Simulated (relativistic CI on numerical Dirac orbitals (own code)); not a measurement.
One change at a time: Rg LXVI

Base calculation: Dirac-Coulomb-Breit CI, separate exchange-only KLI orbitals for each configuration, a model potential for QED, unscaled Slater integrals.

CI space (outside the closed core [Ar] 3d10): 4s²4p⁶4d¹⁰, 4s²4p⁶4d⁹4f, 4s²4p⁵4d¹⁰4f, 4s4p⁶4d¹⁰4f, 4s²4p⁶4d⁹5s, 4s²4p⁶4d⁹5p, 4s²4p⁶4d⁹5d, 4s²4p⁵4d¹⁰5s, 4p⁶4d¹⁰4f², 4p⁶4d⁹4f³, 4p⁵4d¹⁰4f³, 4p⁶4d⁹4f²5s, 4p⁶4d⁹4f²5p, 4p⁶4d⁹4f²5d. Double excitations out of closed p, d and f shells are left out; levels of such configurations are missing from the list, as are those of other unlisted configurations, and high levels can miss mixing partners. These lack a partner that the ground configuration has and come out too high: 4s²4p⁵4d¹⁰5s.

Variants: (1) valence Slater integrals scaled by 0.9; (2) QED terms removed; (3) Breit term removed. Shifts of the energy above 4s²4p⁶4d¹⁰ ¹S0, in eV, for the lowest level and the first level of each name with at least 55 % of one term (blank where a level changes its place among those of its configuration and J or its character, or is not in the variant):

```csv
Level,Base,Δ(1),Δ(2),Δ(3)
4s²4p⁶4d¹⁰ ¹S0,0.00,0.00,0.00,0.00
4s²4p⁶4d⁹4f ³P°0,371.29,+1.87,+0.37,+1.04
4s²4p⁶4d⁹4f ³P°1,378.25,+1.28,+0.36,+1.40
4s²4p⁶4d⁹4f ³H°6,424.97,+0.80,+0.23,+3.44
4s²4p⁶4d⁹4f ³F°4,434.38,-0.08,+0.23,+2.97
4s²4p⁶4d⁹4f ³G°5,437.44,-0.41,+0.23,+3.05
4s²4p⁶4d⁹4f ³H°4,524.54,+0.66,+0.11,+4.10
4s²4p⁶4d⁹4f ³G°3,537.98,-0.65,+0.11,+3.71
4s²4p⁶4d⁹4f ¹P°1,578.81,-6.09,+0.13,+3.56
4s²4p⁵4d¹⁰4f ³D1,878.49,+1.12,+1.83,+4.71
4s²4p⁵4d¹⁰4f ³G5,927.66,+0.52,+1.69,+6.55
4s²4p⁵4d¹⁰4f ³F4,939.46,-0.63,+1.69,+6.27
4s²4p⁵4d¹⁰4f ¹D2,940.79,-0.86,+1.69,+6.05
4s²4p⁶4d⁹5s ³D3,1213.02,+0.12,-3.03,-0.36
4s²4p⁶4d⁹5s ¹D2,1215.42,-0.12,-3.03,-0.39
4s²4p⁶4d⁹5s ³D1,1356.87,+0.09,-3.28,+1.67
4s²4p⁶4d⁹5s ³D2,1358.29,-0.06,-3.28,+1.76
4s²4p⁶4d⁹5p ³F°2,1468.25,+0.25,-1.02,-0.56
4s²4p⁶4d⁹5p ¹P°1,1669.09,+0.48,-0.77,+0.84
4s²4p⁶4d⁹5p ³F°4,1669.55,+0.15,-0.71,+0.73
4s²4p⁶4d⁹5p ³D°3,1674.88,-0.37,-0.71,+0.63
4s²4p⁵4d¹⁰4f ³G3,1705.76,+0.40,+2.08,+13.55
```

At this charge energies of transitions that change n are usually good to better than 1 %, and those within a shell (Δn = 0) to a few per cent.

Ionisation energy from the two ground configurations alone: base 4718.79 eV; Breit term removed 4722.81 eV.

LS names give the leading component of a level, which can be under half, so a name can repeat, a term be missing and a line seem to break the LS rules.

Run times: 4 timed runs behind this needed 2.1 to 3.2 s of wall time each, on one thread of Arm Neoverse N1. The hosts were shared, so the times are rough.
